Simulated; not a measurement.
Nudged elastic band run: H₇PSn

Input file:

```yaml
crystal:
  periodic: [false, false, false]
  atoms:
    - { symbol: Sn, position_ang: [0.781584, 0.16098, -0.608962] }
    - { symbol: H, position_ang: [0.897802, -0.019575, 1.086059] }
    - { symbol: H, position_ang: [2.357043, 0.128929, -1.27902] }
    - { symbol: H, position_ang: [0.045203, 1.655234, -0.98556] }
    - { symbol: H, position_ang: [-0.130319, -1.123266, -1.269503] }
    - { symbol: P, position_ang: [-3.093491, -0.34571, 1.761746] }
    - { symbol: H, position_ang: [-3.442851, -1.710247, 1.862612] }
    - { symbol: H, position_ang: [-4.405769, 0.144745, 1.939612] }
    - { symbol: H, position_ang: [-2.709703, -0.203192, 3.113216] }
basis:
  gaussian: { orbitals: def2-SVP }
hamiltonian:
  xc: hf
neb:
  order_check: false
  images: 5
  f_tol: 0.05
  max_iterations: 60
  final_atoms:
    - { symbol: Sn, position_ang: [-0.59820404, -0.03902381, -0.91429987] }
    - { symbol: H, position_ang: [0.08737215, 0.17685338, 4.43966366] }
    - { symbol: H, position_ang: [0.93427552, -0.24652943, -0.18542014] }
    - { symbol: H, position_ang: [-0.67354715, 1.4926628, -1.66973443] }
    - { symbol: H, position_ang: [-0.84149405, -1.26257343, -2.08544258] }
    - { symbol: P, position_ang: [-2.36085035, -0.1067981, 0.91061682] }
    - { symbol: H, position_ang: [-3.46958163, -0.15168691, 0.03340646] }
    - { symbol: H, position_ang: [-2.29544642, -1.5052194, 1.11068987] }
    - { symbol: H, position_ang: [-0.48302504, 0.33021289, 3.98072022] }
  initial_path:
    images:
      - { positions_ang: [[0.781584, 0.16098, -0.608962], [0.897802, -0.019575, 1.086059], [2.357043, 0.128929, -1.27902], [0.045203, 1.655234, -0.98556], [-0.130319, -1.123266, -1.269503], [-3.093491, -0.34571, 1.761746], [-3.442851, -1.710247, 1.862612], [-4.405769, 0.144745, 1.939612], [-2.709703, -0.203192, 3.113216]] }
      - { positions_ang: [[0.51119879, 0.11077966, -0.42135047], [0.6059775, 0.06289538, 1.40133298], [2.10197567, 0.10814351, -1.07776257], [-0.29184792, 1.53695989, -0.90386735], [-0.33887122, -1.25436836, -0.99664786], [-2.93538713, -0.25880756, 1.47578201], [-3.40781027, -1.50724404, 1.31514491], [-3.80506584, -0.02721075, 2.05794735], [-2.14067056, -0.08324974, 2.769621]] }
      - { positions_ang: [[0.24081357, 0.06057932, -0.23373895], [0.31415299, 0.14536577, 1.71660696], [1.84690833, 0.08735802, -0.87650514], [-0.62889884, 1.41868578, -0.8221747], [-0.54742345, -1.38547072, -0.72379271], [-2.77728326, -0.17190511, 1.18981802], [-3.37276954, -1.30424109, 0.76767781], [-3.20436268, -0.19916649, 2.1762827], [-1.57163813, 0.03669253, 2.426026]] }
      - { positions_ang: [[-0.02957164, 0.01037898, -0.04612742], [0.02232849, 0.22783615, 2.03188094], [1.591841, 0.06657252, -0.67524771], [-0.96594976, 1.30041167, -0.74048204], [-0.75597567, -1.51657307, -0.45093757], [-2.6191794, -0.08500267, 0.90385403], [-3.33772881, -1.10123813, 0.22021072], [-2.60365952, -0.37112224, 2.29461805], [-1.00260569, 0.15663479, 2.08243101]] }
      - { positions_ang: [[-0.21911577, -0.00608861, -0.33551824], [0.04400971, 0.21084189, 2.83447518], [1.37265251, -0.03779479, -0.51197185], [-0.86848223, 1.36449538, -1.05023284], [-0.7844818, -1.43190653, -0.99577257], [-2.53306971, -0.09226781, 0.90610829], [-3.38167975, -0.78472105, 0.15794264], [-2.50092182, -0.74915463, 1.89997532], [-0.82941214, 0.21449416, 2.71519408]] }
      - { positions_ang: [[-0.4086599, -0.02255621, -0.62490906], [0.06569093, 0.19384764, 3.63706942], [1.15346401, -0.14216211, -0.348696], [-0.77101469, 1.42857909, -1.35998363], [-0.81298792, -1.34723998, -1.54060758], [-2.44696003, -0.09953296, 0.90836256], [-3.42563069, -0.46820398, 0.09567455], [-2.39818412, -1.12718701, 1.5053326], [-0.65621859, 0.27235352, 3.34795715]] }
      - { positions_ang: [[-0.59820404, -0.03902381, -0.91429987], [0.08737215, 0.17685338, 4.43966366], [0.93427552, -0.24652943, -0.18542014], [-0.67354715, 1.4926628, -1.66973443], [-0.84149405, -1.26257343, -2.08544258], [-2.36085035, -0.1067981, 0.91061682], [-3.46958163, -0.15168691, 0.03340646], [-2.29544642, -1.5052194, 1.11068987], [-0.48302504, 0.33021289, 3.98072022]] }
```

Command:

```bash
$ dft run input.yaml --threads 1 --pin off --max-ram 2048MiB --backend cpu --events-out ev --progress --plain --runs-dir out
```

Output, in part (warnings, iteration lines):

```
NEB end point (image 0): max|allowed force component| = 4.958e-3 eV/Å (the criterion of neb.relax_end_points is 1.000e-2)
NEB end point (image 6): max|allowed force component| = 2.506e-2 eV/Å (the criterion of neb.relax_end_points is 1.000e-2)
NEB iter   1: max|band force component| = 1.606e1 eV/Å  barrier→ = 5.9020 eV  barrier← = 5.7407 eV  Δτ_max = 0.2000 Å  (205 SCF iters)
NEB iter   2: max|band force component| = 6.623e0 eV/Å  barrier→ = 4.2513 eV  barrier← = 4.0900 eV  Δτ_max = 0.2000 Å  (128 SCF iters)
NEB iter   3: max|band force component| = 3.526e0 eV/Å  barrier→ = 3.3478 eV  barrier← = 3.1865 eV  Δτ_max = 0.2000 Å  (120 SCF iters)
NEB iter   4: max|band force component| = 1.356e0 eV/Å  barrier→ = 2.7666 eV  barrier← = 2.6053 eV  Δτ_max = 0.2000 Å  (121 SCF iters)
NEB iter   5: max|band force component| = 8.562e-1 eV/Å  barrier→ = 2.1811 eV  barrier← = 2.0197 eV  Δτ_max = 0.2000 Å  (113 SCF iters)
NEB iter   6: max|band force component| = 2.311e0 eV/Å  barrier→ = 1.7190 eV  barrier← = 1.5577 eV  Δτ_max = 0.1012 Å  (115 SCF iters)
NEB iter   7: max|band force component| = 6.455e-1 eV/Å  barrier→ = 1.3772 eV  barrier← = 1.2158 eV  Δτ_max = 0.2000 Å  (104 SCF iters)
NEB iter   8: max|band force component| = 1.311e0 eV/Å  barrier→ = 1.4643 eV  barrier← = 1.3030 eV  CI = image 2  Δτ_max = 0.2000 Å  (117 SCF iters)
NEB iter   9: max|band force component| = 1.629e0 eV/Å  barrier→ = 1.8080 eV  barrier← = 1.6467 eV  CI = image 2  Δτ_max = 0.2000 Å  (118 SCF iters)
NEB iter  10: max|band force component| = 2.240e0 eV/Å  barrier→ = 1.7684 eV  barrier← = 1.6071 eV  CI = image 2  Δτ_max = 0.1008 Å  (124 SCF iters)
NEB iter  11: max|band force component| = 2.290e0 eV/Å  barrier→ = 1.8129 eV  barrier← = 1.6515 eV  CI = image 2  Δτ_max = 0.1985 Å  (113 SCF iters)
NEB iter  12: max|band force component| = 2.794e0 eV/Å  barrier→ = 1.8978 eV  barrier← = 1.7365 eV  CI = image 2  Δτ_max = 0.1985 Å  (118 SCF iters)
NEB iter  13: max|band force component| = 3.109e0 eV/Å  barrier→ = 1.9506 eV  barrier← = 1.7893 eV  CI = image 2  Δτ_max = 0.1999 Å  (120 SCF iters)
NEB iter  14: max|band force component| = 3.205e0 eV/Å  barrier→ = 1.9923 eV  barrier← = 1.8310 eV  CI = image 2  Δτ_max = 0.1982 Å  (119 SCF iters)
NEB iter  15: max|band force component| = 3.346e0 eV/Å  barrier→ = 2.0246 eV  barrier← = 1.8632 eV  CI = image 2  Δτ_max = 0.1999 Å  (121 SCF iters)
NEB iter  16: max|band force component| = 3.365e0 eV/Å  barrier→ = 2.1352 eV  barrier← = 1.9739 eV  CI = image 2  Δτ_max = 0.1998 Å  (116 SCF iters)
NEB iter  17: max|band force component| = 3.446e0 eV/Å  barrier→ = 2.2795 eV  barrier← = 2.1182 eV  CI = image 2  Δτ_max = 0.2000 Å  (120 SCF iters)
NEB iter  18: max|band force component| = 3.615e0 eV/Å  barrier→ = 2.5422 eV  barrier← = 2.3808 eV  CI = image 2  Δτ_max = 0.2000 Å  (118 SCF iters)
NEB iter  19: max|band force component| = 3.629e0 eV/Å  barrier→ = 2.7779 eV  barrier← = 2.6166 eV  CI = image 2  Δτ_max = 0.1993 Å  (128 SCF iters)
NEB iter  20: max|band force component| = 3.624e0 eV/Å  barrier→ = 3.2539 eV  barrier← = 3.0925 eV  CI = image 2  Δτ_max = 0.1998 Å  (120 SCF iters)
NEB iter  21: max|band force component| = 3.250e0 eV/Å  barrier→ = 3.2543 eV  barrier← = 3.0930 eV  CI = image 2  Δτ_max = 0.1993 Å  (116 SCF iters)
NEB iter  22: max|band force component| = 2.729e0 eV/Å  barrier→ = 3.6605 eV  barrier← = 3.4992 eV  CI = image 2  Δτ_max = 0.1996 Å  (122 SCF iters)
NEB iter  23: max|band force component| = 2.286e0 eV/Å  barrier→ = 4.1789 eV  barrier← = 4.0175 eV  CI = image 2  Δτ_max = 0.2000 Å  (121 SCF iters)
NEB iter  24: max|band force component| = 1.585e0 eV/Å  barrier→ = 4.6287 eV  barrier← = 4.4674 eV  CI = image 2  Δτ_max = 0.1995 Å  (124 SCF iters)
NEB iter  25: max|band force component| = 1.274e0 eV/Å  barrier→ = 5.0290 eV  barrier← = 4.8677 eV  CI = image 2  Δτ_max = 0.1996 Å  (123 SCF iters)
NEB iter  26: max|band force component| = 1.190e0 eV/Å  barrier→ = 5.2632 eV  barrier← = 5.1019 eV  CI = image 2  Δτ_max = 0.2000 Å  (121 SCF iters)
NEB iter  27: max|band force component| = 1.022e0 eV/Å  barrier→ = 5.1956 eV  barrier← = 5.0342 eV  CI = image 2  Δτ_max = 0.2000 Å  (124 SCF iters)
NEB iter  28: max|band force component| = 9.614e-1 eV/Å  barrier→ = 5.2018 eV  barrier← = 5.0405 eV  CI = image 2  Δτ_max = 0.2000 Å  (113 SCF iters)
NEB iter  29: max|band force component| = 9.327e-1 eV/Å  barrier→ = 5.0401 eV  barrier← = 4.8788 eV  CI = image 2  Δτ_max = 0.2000 Å  (125 SCF iters)
NEB iter  30: max|band force component| = 9.629e-1 eV/Å  barrier→ = 4.8447 eV  barrier← = 4.6833 eV  CI = image 2  Δτ_max = 0.2000 Å  (129 SCF iters)
NEB iter  31: max|band force component| = 1.019e0 eV/Å  barrier→ = 4.6212 eV  barrier← = 4.4599 eV  CI = image 2  Δτ_max = 0.2000 Å  (126 SCF iters)
NEB iter  32: max|band force component| = 6.658e-1 eV/Å  barrier→ = 4.3408 eV  barrier← = 4.1795 eV  CI = image 2  Δτ_max = 0.1005 Å  (118 SCF iters)
NEB iter  33: max|band force component| = 5.147e-1 eV/Å  barrier→ = 4.2396 eV  barrier← = 4.0783 eV  CI = image 2  Δτ_max = 0.1940 Å  (113 SCF iters)
NEB iter  34: max|band force component| = 6.532e-1 eV/Å  barrier→ = 4.0363 eV  barrier← = 3.8749 eV  CI = image 2  Δτ_max = 0.1850 Å  (120 SCF iters)
NEB iter  35: max|band force component| = 1.140e0 eV/Å  barrier→ = 3.5422 eV  barrier← = 3.3809 eV  CI = image 2  Δτ_max = 0.0997 Å  (120 SCF iters)
NEB iter  36: max|band force component| = 1.164e0 eV/Å  barrier→ = 3.4164 eV  barrier← = 3.2551 eV  CI = image 2  Δτ_max = 0.1981 Å  (109 SCF iters)
NEB iter  37: max|band force component| = 1.797e0 eV/Å  barrier→ = 3.2064 eV  barrier← = 3.0451 eV  CI = image 2  Δτ_max = 0.2000 Å  (121 SCF iters)
NEB iter  38: max|band force component| = 2.445e0 eV/Å  barrier→ = 3.8221 eV  barrier← = 3.6608 eV  CI = image 2  Δτ_max = 0.2000 Å  (122 SCF iters)
NEB iter  39: max|band force component| = 3.120e0 eV/Å  barrier→ = 4.1461 eV  barrier← = 3.9848 eV  CI = image 2  Δτ_max = 0.1962 Å  (126 SCF iters)
NEB iter  40: max|band force component| = 3.459e0 eV/Å  barrier→ = 4.6372 eV  barrier← = 4.4759 eV  CI = image 2  Δτ_max = 0.1969 Å  (134 SCF iters)
NEB iter  41: max|band force component| = 3.627e0 eV/Å  barrier→ = 4.6825 eV  barrier← = 4.5212 eV  CI = image 2  Δτ_max = 0.1963 Å  (119 SCF iters)
NEB iter  42: max|band force component| = 3.745e0 eV/Å  barrier→ = 4.1281 eV  barrier← = 3.9668 eV  CI = image 2  Δτ_max = 0.2000 Å  (126 SCF iters)
NEB iter  43: max|band force component| = 3.796e0 eV/Å  barrier→ = 3.3875 eV  barrier← = 3.2262 eV  CI = image 2  Δτ_max = 0.1988 Å  (121 SCF iters)
NEB iter  44: max|band force component| = 3.079e0 eV/Å  barrier→ = 2.4872 eV  barrier← = 2.3258 eV  CI = image 2  Δτ_max = 0.2000 Å  (120 SCF iters)
NEB iter  45: max|band force component| = 2.252e0 eV/Å  barrier→ = 1.8545 eV  barrier← = 1.6932 eV  CI = image 2  Δτ_max = 0.2000 Å  (104 SCF iters)
NEB iter  46: max|band force component| = 1.533e0 eV/Å  barrier→ = 1.2492 eV  barrier← = 1.0879 eV  CI = image 2  Δτ_max = 0.2000 Å  (109 SCF iters)
NEB iter  47: max|band force component| = 7.292e0 eV/Å  barrier→ = 1.0777 eV  barrier← = 0.9163 eV  CI = image 3  Δτ_max = 0.1999 Å  (109 SCF iters)
NEB iter  48: max|band force component| = 1.636e0 eV/Å  barrier→ = 1.3784 eV  barrier← = 1.2170 eV  CI = image 2  Δτ_max = 0.2000 Å  (112 SCF iters)
NEB iter  49: max|band force component| = 1.309e0 eV/Å  barrier→ = 1.4596 eV  barrier← = 1.2982 eV  CI = image 2  Δτ_max = 0.2000 Å  (109 SCF iters)
NEB iter  50: max|band force component| = 7.428e0 eV/Å  barrier→ = 1.2617 eV  barrier← = 1.1004 eV  CI = image 3  Δτ_max = 0.2000 Å  (115 SCF iters)
NEB iter  51: max|band force component| = 1.874e0 eV/Å  barrier→ = 1.5834 eV  barrier← = 1.4221 eV  CI = image 2  Δτ_max = 0.2000 Å  (117 SCF iters)
NEB iter  52: max|band force component| = 7.417e0 eV/Å  barrier→ = 1.3277 eV  barrier← = 1.1664 eV  CI = image 3  Δτ_max = 0.1994 Å  (118 SCF iters)
NEB iter  53: max|band force component| = 2.154e0 eV/Å  barrier→ = 1.7409 eV  barrier← = 1.5796 eV  CI = image 2  Δτ_max = 0.2000 Å  (115 SCF iters)
NEB iter  54: max|band force component| = 1.684e0 eV/Å  barrier→ = 1.5711 eV  barrier← = 1.4097 eV  CI = image 2  Δτ_max = 0.2000 Å  (124 SCF iters)
NEB iter  55: max|band force component| = 7.061e0 eV/Å  barrier→ = 1.3876 eV  barrier← = 1.2263 eV  CI = image 3  Δτ_max = 0.2000 Å  (126 SCF iters)
NEB iter  56: max|band force component| = 6.765e0 eV/Å  barrier→ = 1.6294 eV  barrier← = 1.4680 eV  CI = image 3  Δτ_max = 0.1999 Å  (121 SCF iters)
NEB iter  57: max|band force component| = 2.230e0 eV/Å  barrier→ = 2.3162 eV  barrier← = 2.1549 eV  CI = image 2  Δτ_max = 0.1999 Å  (122 SCF iters)
NEB iter  58: max|band force component| = 2.451e0 eV/Å  barrier→ = 1.7945 eV  barrier← = 1.6332 eV  CI = image 2  Δτ_max = 0.2000 Å  (119 SCF iters)
NEB iter  59: max|band force component| = 7.285e0 eV/Å  barrier→ = 1.5212 eV  barrier← = 1.3599 eV  CI = image 3  Δτ_max = 0.2000 Å  (127 SCF iters)
NEB iter  60: max|band force component| = 2.295e0 eV/Å  barrier→ = 2.0443 eV  barrier← = 1.8830 eV  CI = image 2  Δτ_max = 0.1955 Å  (127 SCF iters)
Error: NEB band did not converge after 60 iterations: max|band force component| = 2.30e0 eV/Å (threshold 5.0e-2); raise `neb.max_iterations` in a new run, which can start from the last band evaluated (`neb.initial_path`, with `crystal.atoms` and `neb.final_atoms` set to its first and last images), …
```

The run ended unconverged. The band didn't meet its force threshold, so its energies are provisional: the largest band force was still 2.30 eV/Å, and over the last iterations the top moved between 1.52 and 2.04 eV. Neighbouring images lie up to 5.7 Å apart, so the band is torn or far too coarse. The orbitals stay closed-shell, which can raise the energy where a bond breaks towards radicals; this wasn't checked here.

Final band (atoms are numbered from 1 in the order of the input):

```tsv
image	path coordinate (Å)	energy (kJ/mol)	Sn1–H2 (Å)	P6–H9 (Å)	Sn1–P6 (Å)
0	0.00	0.0	1.71	1.41	4.57
1	5.73	0.9	1.71	1.41	4.96
2	11.46	197.2	2.98	2.74	3.14
3	15.30	127.9	3.62	2.61	2.60
4	18.87	16.7	4.42	4.57	2.54
5	22.44	16.3	4.75	4.84	2.54
6	26.02	15.6	5.40	3.63	2.54
```

The run took 8 min on 1 thread of Arm Neoverse V1 (shared host), peak memory 0.17 GiB.
